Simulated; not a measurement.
Relaxation path of W(O)F3 (intended: SMILES [O]=[W]([F])([F])[F]) (every atom displaced at random, sigma 0.30 A). Method: PBE0/def2-TZVP with def2 ECPs, unrestricted as run.

```xyz
5

W     -0.2752     0.2602     0.1235
O      1.4093     1.1201    -0.8754
F      1.4822    -1.8847     0.9490
F     -1.1128    -0.9438    -0.8072
F     -1.5035     1.4482     0.6101
```
Charge 0, spin multiplicity 2.

Energy above the end point at the optimiser's evaluations (trial steps that it rejected included):

```csv
evaluation,kcal/mol
1,166.30
2,79.90
3,61.88
4,17.29
5,3.30
6,1.02
7,0.05
8,0.00
9,0.01
10,0.00
11,0.00
```

Distances along the way (Å):

```
evaluation  W1–F3  W1–O2  W1–F4
----------  -----  -----  -----
1            2.89   2.14   1.74
3            2.38   1.54   1.85
5            1.90   1.66   1.84
7            1.84   1.69   1.87
9            1.85   1.69   1.87
11           1.85   1.69   1.87
```

Outcome: the intended bonds are there; minimum (Cs). Spin–orbit coupling is left out, which matters for heavy atoms. The multiplicity was held at 2; other spin states were not compared, and one may lie lower. <S²> = 0.75.
